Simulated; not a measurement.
The numbers below are computed, except where a source is named.
Task: Coherent X-ray form factor from a spherical all-electron density. Level of theory: non-relativistic Kohn-Sham, TPSS, spin-polarised, spherical densities, point nucleus; meta-GGA in the generalised Kohn-Sham scheme (a radial shooting solver on a logarithmic mesh with Libxc functionals).

| sin(theta)/lambda (1/angstrom) | f0 (electrons) |
|---|---|
| 0.05 | 90.233 |
| 0.1 | 88.046 |
| 0.15 | 84.741 |
| 0.2 | 80.725 |
| 0.25 | 76.405 |
| 0.3 | 72.106 |
| 0.4 | 64.290 |
| 0.5 | 57.784 |
| 0.6 | 52.320 |
| 0.8 | 43.495 |
| 1 | 36.859 |
| 1.25 | 30.640 |
| 1.5 | 25.601 |
| 2 | 18.095 |

The species is in the configuration that NIST lists as its ground one. Which atom or ion scatters so?

Result: The berkelium ion Bk6+, [Rn] 5f5. Extrapolating in s^2 from the first two rows gives f0(0) = 91.0, near the electron count 91; among species with that count, the fall with angle is slower the higher Z, and the table is that of Z = 97; from so few rows the species is fixed only to a neighbour or two.

Cost: the run behind this took 0.33 s on one thread (processor not recorded).
